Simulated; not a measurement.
Saddle point of CH₇GaOSi, closed shell (CH₇GaOSi ([CH3][Ga]([OH])[SiH3]) → CH₃GaO ([CH3][Ga][O]) + SiH₄; bonds formed: Si2–H4; bonds broken: Ga1–Si2, O3–H4), PBE0-D4/def2-TZVP structure:

Ga1  (-0.528, 0.875, -0.705)
Si2  (1.749, -0.858, -0.022)
O3  (0.564, 1.365, -1.907)
H4  (1.275, 0.389, -1.184)
C5  (-1.987, 0.557, 0.512)
H6  (2.914, -0.423, 0.799)
H7  (0.696, -1.247, 0.986)
H8  (2.096, -2.131, -0.715)
H9  (-2.826, 1.212, 0.273)
H10  (-1.652, 0.747, 1.532)
H11  (-2.301, -0.485, 0.431)
(Å)

Energies are electronic, without zero-point energy. Barriers and step energies count from the start structure reached by relaxing down the imaginary mode; all methods use the PBE0-D4 structures, on which another method's saddle can fall below an end. Computed with an electronic-structure code (basis: def2-TZVPP, with def2-QZVPP for the basis limit); correlated methods freeze the cores. Filled d shells of the heavier atoms are correlated. The def2 sets are not built for correlating such inner shells, so the correlated values are less sure here. B3LYP uses VWN-RPA correlation. Extrapolation: Hartree–Fock as exp(−7.88 √X), correlation as X^−2.97.

```csv
method,barrier (eV),step energy (eV)
SPW92,?,2.099
PBE-D4,2.655,1.869
BLYP-D4,2.691,1.646
r2SCAN-D4,2.897,2.009
B97M-V,2.972,1.974
PBE0-D4,3.031,2.183
B3LYP-D4,3.001,1.931
r2SCAN0-D4,3.174,2.257
BHLYP-D4,3.415,2.265
CAM-B3LYP-D4,?,2.051
wB97X-V,3.199,2.130
wB97M-V,3.150,2.110
B2PLYP,?,1.820
PBE-QIDH,3.157,2.167
RPA on PBE,2.994,1.816
HF,3.967,2.461
MP2,2.961,1.819
CCSD,3.306,2.129
CCSD(T),3.104,1.989
```

Task: Fill in the withheld barriers. (An estimate is asked for; the value comes from the calculation.)

Result: Computed: B2PLYP 2.982; SPW92 2.583; CAM-B3LYP-D4 3.154 eV. Each is the energy of the saddle less that of the start structure, by the same method.

For comparison, the barrier by CCSD(T) at an estimated basis limit (MP2 extrapolated from triple and quadruple zeta, plus CCSD(T) − MP2 in triple zeta) is 3.100 eV.

T1 diagnostic: at most 0.023. The start structure is not quite a true minimum (one mode of 33i cm⁻¹). The end structure is not quite a true minimum (one mode of 27i cm⁻¹).

Labels in which every atom is bracketed show which atoms are joined, not bond orders.

For scale, one of the runs: CCSD(T)/def2-TZVPP, 250 basis functions, launched by `dft run in.yaml --threads 8 --pin off --events-out ev --progress --plain --max-ram 19148MiB`. Hardware: 8 CPU threads of an Arm Neoverse V2, shared host. Wall time 91 s; peak host memory 5.2 GiB.
